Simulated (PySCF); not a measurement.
Mg(Me)(OMe), SMILES C[O][Mg][CH3] (C2H6MgO) (B3LYP/def2-SVP optimised geometry):

```
10

Mg     0.552     0.017     0.000
C      2.640     0.017     0.000
H      3.048    -1.009     0.004
H      3.046     0.533     0.887
H      3.048     0.527    -0.890
O     -1.230     0.015     0.000
C     -2.610     0.023     0.029
H     -3.030     1.009    -0.261
H     -3.048    -0.725    -0.666
H     -3.011    -0.209     1.038
```

Level of theory: B3LYP/def2-TZVP in PySCF.

### Question
What are the frontier orbital energies and the dipole moment?

### Answer
HOMO-2 -7.12 eV, HOMO-1 -6.74 eV, HOMO -6.74 eV, LUMO -1.06 eV, LUMO+1 0.23 eV; dipole moment 0.46 D.

On the same geometry PBE/def2-TZVP (PySCF) gives HOMO-2 -6.16 eV, HOMO-1 -5.46 eV, HOMO -5.46 eV, LUMO -1.48 eV, LUMO+1 -0.19 eV; dipole moment 0.56 D.

Meta-Löwdin charges at B3LYP/def2-TZVP: Mg1 1.36, C2 -0.88, H3 0.11, H4 0.11, H5 0.11, O6 -0.98, C7 -0.07, H8 0.08, H9 0.08, H10 0.08.
